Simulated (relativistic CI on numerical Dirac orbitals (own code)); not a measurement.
**Line list: Electric-dipole lines, Ra81+**

Computed by Dirac-Coulomb-Breit CI, separate exchange-only KLI orbitals for each configuration, model QED, unscaled Slater integrals (own radial code, finite nucleus).

Configurations in the expansion (outside the closed core 1s2): 2s²2p³, 2s2p⁴, 2p⁵, 2s²2p²3s, 2p⁴3s, 2s²2p²3p, 2p⁴3p, 2s²2p²3d, 2p⁴3d, 2s2p³3s, 2s2p³3p, 2s2p³3d, 2s²2p²4s, 2s²2p²4p, 2s²2p²4d, 2s²2p²4f, 2s²2p3s², 2s²2p3s3p, 2s²2p3s3d, 2s²2p²5s, 2s²2p3p², 2s²2p²5p, 2s2p³4s, 2s²2p²5d, 2s²2p²5f, 2s²2p²5g, 2s2p³4p, 2s²2p3p3d, 2s2p³4d, 2s2p³4f, 2s2p²3s², 2s²2p3d², 2s2p²3s3p, 2s2p²3s3d, 2s2p²3p², 2s2p²3p3d. Levels of other configurations are missing.

```csv
λ vac (Å),Lower,Upper,A (s⁻¹),E lower (eV),E upper (eV)
0.6747,2s²2p³ ²D°5/2 [3],2s²2p²4d ²F7/2 [259],1.65e+15,3192.6,21568.3
0.7334,2s²2p³ ⁴S°3/2 [2],2s²2p²3d ²D3/2 [128],2.44e+15,3170.5,20076.9
0.7338,2s²2p³ ²P°1/2 [4],2s²2p²3d ²D3/2 [132],3.01e+15,3264.6,20161.2
0.7343,2s²2p³ ²D°5/2 [3],2s²2p²3d ²F7/2 [127],3.08e+15,3192.6,20076.9
0.7357,2s²2p³ ²P°3/2 [1],2s²2p²3d ²P1/2 [50],4.02e+15,0.0,16853.0
0.7362,2s²2p³ ²P°3/2 [1],2s²2p²3d ²D3/2 [49],3.54e+15,0.0,16840.0
0.7365,2s²2p³ ²P°3/2 [1],2s²2p²3d ²D5/2 [48],3.97e+15,0.0,16834.1
0.7369,2s2p⁴ ⁴P5/2 [5],2s2p³3d ⁴P°3/2 [168],3.76e+15,3634.8,20460.9
0.7372,2s2p⁴ ⁴P5/2 [5],2s2p³3d ⁴D°5/2 [165],3.48e+15,3634.8,20453.4
0.7374,2s2p⁴ ⁴P5/2 [5],2s2p³3d ⁴F°7/2 [162],2.80e+15,3634.8,20447.6
0.7377,2s2p⁴ ²P3/2 [7],2s2p³3d ²F°5/2 [181],3.75e+15,3774.0,20581.1
0.8900,2s²2p³ ²P°3/2 [8],2s²2p²3d ²D5/2 [148],2.25e+15,6446.1,20377.6
0.8916,2s2p⁴ ²D5/2 [10],2s2p³3d ²F°7/2 [201],3.10e+15,6888.0,20794.0
0.8928,2s²2p³ ⁴S°3/2 [2],2s²2p²3d ²D5/2 [55],2.96e+15,3170.5,17058.1
0.8930,2s²2p³ ²P°3/2 [8],2s²2p²3d ²P3/2 [144],3.27e+15,6446.1,20329.6
0.8931,2s²2p³ ²P°3/2 [8],2s²2p²3d ²D5/2 [143],3.70e+15,6446.1,20328.3
0.8936,2s²2p³ ²D°5/2 [3],2s²2p²3d ²F7/2 [56],4.75e+15,3192.6,17067.0
0.8938,2s²2p³ ⁴S°3/2 [2],2s²2p²3d ²F5/2 [54],1.81e+15,3170.5,17041.6
0.8940,2s²2p³ ⁴S°3/2 [2],2s²2p²3d ²P3/2 [53],2.00e+15,3170.5,17038.5
0.8942,2s²2p³ ²D°5/2 [3],2s²2p²3d ²D5/2 [55],1.39e+15,3192.6,17058.1
0.8958,2s2p⁴ ²P1/2 [11],2s2p³3d ²P°3/2 [206],4.27e+15,6979.9,20820.8
0.8960,2s2p⁴ ²D3/2 [12],2s2p³3d ²D°5/2 [207],5.14e+15,6984.9,20822.2
0.8961,2s²2p³ ²P°3/2 [1],2s²2p²3d ²D5/2 [20],3.04e+15,0.0,13836.1
0.8965,2s2p⁴ ⁴P5/2 [5],2s2p³3d ⁴D°7/2 [75],4.15e+15,3634.8,17464.2
0.8969,2s2p⁴ ⁴P5/2 [5],2s2p³3d ⁴D°5/2 [74],2.31e+15,3634.8,17458.3
0.8974,2s2p⁴ ²D5/2 [10],2s2p³3d ²D°5/2 [195],3.79e+15,6888.0,20704.3
0.8975,2s2p⁴ ⁴P3/2 [9],2s2p³3d ⁴D°3/2 [191],3.26e+15,6844.0,20658.2
0.8975,2s²2p³ ²P°1/2 [4],2s²2p²3d ²D3/2 [57],2.88e+15,3264.6,17078.5
0.8979,2s2p⁴ ⁴P3/2 [9],2s2p³3d ⁴D°5/2 [190],3.29e+15,6844.0,20651.6
0.8982,2s2p⁴ ²P3/2 [7],2s2p³3d ²D°5/2 [79],4.35e+15,3774.0,17576.9
0.8984,2s2p⁴ ²D5/2 [10],2s2p³3d ²F°7/2 [193],2.55e+15,6888.0,20688.9
0.9003,2p⁵ ²P°3/2 [13],2p⁴3d ²P3/2 [230],4.39e+15,7497.8,21268.5
0.9004,2p⁵ ²P°3/2 [13],2p⁴3d ²D5/2 [229],3.76e+15,7497.8,21267.1
2.5981,2s²2p²3d ²G7/2 [47],2s²2p²4f ²H°9/2 [266],6.12e+14,16816.0,21588.0
2.6015,2s²2p²3d ²D3/2 [19],2s²2p²4f ²F°5/2 [86],6.31e+14,13597.3,18363.1
2.6062,2s2p³3d ²F°7/2 [66],2s2p³4f ²G9/2 [299],6.04e+14,17222.1,21979.4
2.6959,2s²2p²3d ⁴D7/2 [51],2s²2p²4f ⁴G°9/2 [271],5.48e+14,17015.5,21614.4
2.6977,2s²2p²3d ²G9/2 [52],2s²2p²4f ²H°11/2 [274],6.34e+14,17036.0,21631.9
2.6979,2s2p³3d ⁴F°9/2 [73],2s2p³4f ⁴G11/2 [303],6.32e+14,17427.1,22022.6
2.7068,2s2p³3d ²F°7/2 [78],2s2p³4f ²G9/2 [314],6.26e+14,17557.1,22137.5
2.7122,2s²2p²3d ²D5/2 [20],2s²2p²4f ²F°7/2 [87],6.42e+14,13836.1,18407.5
2.7164,2s²2p²3d ²F7/2 [56],2s²2p²4f ²G°9/2 [273],4.61e+14,17067.0,21631.3
3.2853,2s²2p³ ²P°3/2 [1],2s2p⁴ ²P3/2 [7],1.16e+14,0.0,3774.0
5.8759,2s²2p²4f ²F°5/2 [86],2s²2p²5g ²G7/2 [170],1.88e+14,18363.1,20473.1
5.9637,2s²2p²4f ²F°7/2 [87],2s²2p²5g ²G9/2 [171],1.91e+14,18407.5,20486.5
```

Terms are leading LS components. Brackets give the number of a level in order of energy, since labels repeat. The list gives strong lines, with weight on those to low levels, without lines whose two gauges differ by over a factor of 2.5, among the lowest 400 of 1461 levels, so that lines to higher ones, which can be the strongest, are missing. Levels whose partners in the same complex of configurations lie outside the list can be far off, and so can their lines. Rates are taken at the computed energies, electric ones in the length gauge.

At this charge energies of transitions that change n are usually good to better than 1 %, and those within a shell (Δn = 0) to a few per cent.

LS names give the leading component of a level, which can be under half, so a name can repeat, a term be missing and a line seem to break the LS rules.

Timing: the calculation behind this took 3.6 s of wall time on one thread (processor not recorded).
